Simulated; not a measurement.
The same hydrogenolysis along the group F, Cl, Br.

Computed with an electronic-structure code on PBE0-D4/def2-TZVP structures; ΔE is electronic, products minus reactants. CBS: MP2 limit from def2 TZ/QZ plus the TZ coupled-cluster correction, frozen cores. This one scheme is used for every species. DFT in def2-TZVPP. B3LYP here is the variant with VWN-RPA as its local correlation; programs differ in this. For Br outer-core shells are correlated without core-valence functions, which leaves a few kJ/mol of doubt a bond. Scalar relativity is left out up to krypton. One conformer a species, not always the lowest.

| reaction | HF/CBS(def2) (kJ/mol) | ωB97X-V (kJ/mol) | ωB97M-V (kJ/mol) | B3LYP-D4 (kJ/mol) |
| --- | --- | --- | --- | --- |
| `[F][AlH][CH2][SiH3]` + H₂ → `[AlH2][CH2][SiH3]` + H–F | 170 | 174 | 176 | 178 |
| `[SiH3][CH2][AlH][Cl]` + H₂ → `[AlH2][CH2][SiH3]` + HCl | 146 | 153 | 155 | 155 |
| `[SiH3][CH2][AlH][Br]` + H₂ → `[AlH2][CH2][SiH3]` + HBr | 145 | 152 | 154 | 152 |

Task: Give the CCSD(T)/CBS values in the same order. (Estimate.)

Result: the program gave: 175, 157, 158 kJ/mol.

Largest T1 diagnostic: 0.012, for `[F][AlH][CH2][SiH3]`.

Wall times of runs on species here (2 to 10 atoms): PBE0-D4/def2-TZVPP single point (8 runs), 0.05 to 8.5 s each; CCSD(T)/def2-TZVPP single point (8 runs), 0.1 s to 6.2 min each. They ran on 2 to 4 threads of various AMD EPYC, Arm Neoverse and Intel Xeon processors (where recorded). Some hosts were shared, so the times are rough. The program was a development build.
